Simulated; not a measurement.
Reactions of C$_{3}$H$_{8}$Ge, SMILES `C=C[CH2][GeH3]`.

Computed with an electronic-structure code on PBE0-D4/def2-TZVP structures; ΔE is electronic, products minus reactants. CBS: MP2 limit from def2 TZ/QZ plus the TZ coupled-cluster correction, frozen cores. This one scheme is used for every species. For Ge outer-core shells are correlated without core-valence functions, which leaves a few kJ/mol of doubt a bond. Scalar relativity is left out up to krypton. One conformer a species, not always the lowest.

```tsv
reaction	CCSD(T)/CBS(def2) (kJ/mol)
`C=C[CH2][GeH3]` + `C[SiH2]O` → `O[SiH2][CH2][GeH3]` + `C=CC`	?
`C=C[CH2][GeH3]` + H₂S → `S[CH2][GeH3]` + `C=C`	27
`C=C[CH2][GeH3]` + `OCF` → `C=CCOCF` + GeH₄	?
`C=C[CH2][GeH3]` + `FBF` → `C=CCB(F)F` + GeH₄	-16
`C=C[CH2][GeH3]` + `F[SiH](Cl)Cl` → `F[Si](Cl)(Cl)[GeH3]` + `C=CC`	-25
`C=C[CH2][GeH3]` + `F[SiH](F)O[SiH3]` → `C=C[SiH2]O[SiH](F)F` + `[CH3][GeH3]`	-41
`C=C[CH2][GeH3]` + `C1=CN1` → `[GeH3][CH2]N1C=C1` + `C=C`	34
`C=C[CH2][GeH3]` + `BO[SiH2]F` → `BO[SiH](F)C=C` + `[CH3][GeH3]`	-44
`C=C[CH2][GeH3]` + `CC(=O)O` → `CC(=O)[O][GeH3]` + `C=CC`	-45
`C=C[CH2][GeH3]` + CH₃OH → `C[O][GeH3]` + `C=CC`	?
```

**Question.** Fill in the missing values. (An estimate is asked.)

**Answer.** The program gave: `C=C[CH2][GeH3]` + `C[SiH2]O` → `O[SiH2][CH2][GeH3]` + `C=CC`: -5.6 kJ/mol; `C=C[CH2][GeH3]` + `OCF` → `C=CCOCF` + GeH₄: +65.7 kJ/mol; `C=C[CH2][GeH3]` + CH₃OH → `C[O][GeH3]` + `C=CC`: -33.0 kJ/mol.

Largest T1 diagnostic: 0.015, for `CC(=O)O`.

Wall times of runs on species here (3 to 13 atoms): PBE0-D4/def2-TZVP relaxation (25 runs), 0.6 s to 2.1 min each on 2 to 4 threads, plus one NVIDIA H100 GPU for one of the runs; PBE0-D4/def2-TZVP vibrational analysis (21 runs), 2.9 s to 4.9 min each on 2 to 4 threads. They ran on various AMD EPYC, Arm Neoverse and Intel Xeon processors (where recorded). Some hosts and some GPUs were shared, and the program was a development build.
